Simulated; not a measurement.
`[SiH3]C([SiH3])=[Se]` + `OC(F)[SiH3]` → `FC([SiH3])O[SiH3]` + `[SiH3]C=[Se]`  (ligand exchange at the Si–C bond)

Calculated with an electronic-structure code (gas phase, PBE0-D4/def2-TZVP geometries, no zero-point term in ΔE). CCSD(T)/CBS is the MP2 limit (def2-TZVPP, def2-QZVPP) plus CCSD(T) − MP2 in def2-TZVPP, frozen cores. DFT in def2-TZVPP. B3LYP here is the variant with VWN-RPA as its local correlation; programs differ in this. For Se outer-core shells are correlated without core-valence functions, which leaves a few kJ/mol of doubt a bond. Scalar relativity is left out up to krypton. Each species was taken in one conformer, which may not be the lowest.

```tsv
level	ΔE (kJ/mol)	difference from CCSD(T)/CBS
PBE-D4	-61.8	13.4
r2SCAN-D4	-74.0	1.2
B3LYP-D4	-77.4	-2.2
ωB97X-V	-78.2	-3.0
PBE	-64.7	10.5
B3LYP	-82.4	-7.2
MP2/def2-TZVPP	-74.8	0.4
CCSD/def2-TZVPP	-80.6	-5.4
HF/def2-QZVPP	-99.6	-24.4
SCS-MP2/def2-QZVPP	-79.6	-4.4
CCSD(T)/CBS	-75.2	0
```

Largest T1 diagnostic among the species: 0.014.

The D4 term adds +5.0 kJ/mol with B3LYP and +2.5 kJ/mol with PBE0; it sums over pairs of atoms, weighted by their polarisabilities, and B3LYP, whose exchange is more repulsive, gets the larger term. From PBE to PBE0 (25 % exact exchange), in def2-TZVPP and without D4, ΔE moves by −4.5 kJ/mol.

CCSD(T)/CBS has its own doubt, a few kJ/mol and more with outer-core shells, so smaller differences from it don't rank the levels.

Wall-clock times of runs on species here (7 to 12 atoms): PBE-D4/def2-TZVPP single point (4 runs), 3 to 4.1 s each on 2 to 4 threads; PBE0-D4/def2-TZVP vibrational analysis (3 runs), 59 s to 2.2 min each on 2 threads, plus one NVIDIA H100 GPU for one of the runs. They ran on various AMD EPYC, Arm Neoverse and Intel Xeon processors. The hosts and some GPUs were shared, so the times are rough. The program was a development build.
